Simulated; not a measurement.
Basis sets compared for Sm(fmdH)3 (C3H9N6Sm). Charge 0, multiplicity 6. Geometry r2SCAN-D4/def2-SVP. The program on 4 threads of Arm Neoverse V2 on a shared host; times are rough, and most runs start from earlier orbitals.

```xyz
19

Sm    0.202   -0.029    0.049
N    -0.414    2.263    0.622
C    -1.522    1.853    1.225
N    -1.663    0.561    1.494
H    -0.419    3.256    0.410
H    -2.327    2.576    1.487
H    -2.567    0.327    1.893
N     2.575   -0.041   -0.476
C     2.890   -0.613    0.678
N     1.920   -0.878    1.543
H     3.367    0.091   -1.098
H     3.947   -0.867    0.916
H     2.245   -1.288    2.413
N    -0.918   -0.017   -2.110
C    -1.404   -1.235   -1.913
N    -0.905   -1.970   -0.928
H    -1.402    0.500   -2.839
H    -2.229   -1.625   -2.551
H    -1.377   -2.862   -0.815
```

In the def2 sets Sm takes a core potential; there is no spin–orbit coupling. With an open 4f shell the SCF may have ended on a state above the lowest. At PBE-D4/def2-SVP, PBE-D4/def2-TZVP the charge 0 sextet is spin-contaminated (final ⟨S²⟩ up to 8.90, 8.75 for a pure state). No other spin state of charge 0 was run.

```json
{"level": "PBE-D4/def2-SVP", "functions": "248", "energy (Eh)": "-1105.5731", "HOMO (eV)": "-4.51", "LUMO (eV)": "-4.04", "wall time": "39 s"}
{"level": "PBE0-D4/def2-SVP", "functions": "248", "energy (Eh)": "-1105.5174", "HOMO (eV)": "-5.95", "LUMO (eV)": "-2.39", "wall time": "1.9 min"}
```

Question: Estimate the rows for PBE-D4/def2-TZVP (with forces), PBE0-D4/def2-TZVP.

Answer: 
```tsv
level	functions	energy (Eh)	HOMO (eV)	LUMO (eV)	wall time
PBE-D4/def2-TZVP (with forces)	425	-1106.1015	-4.79	-4.28	2 min
PBE0-D4/def2-TZVP	425	-1106.0389	-6.18	-2.43	3.1 min
```
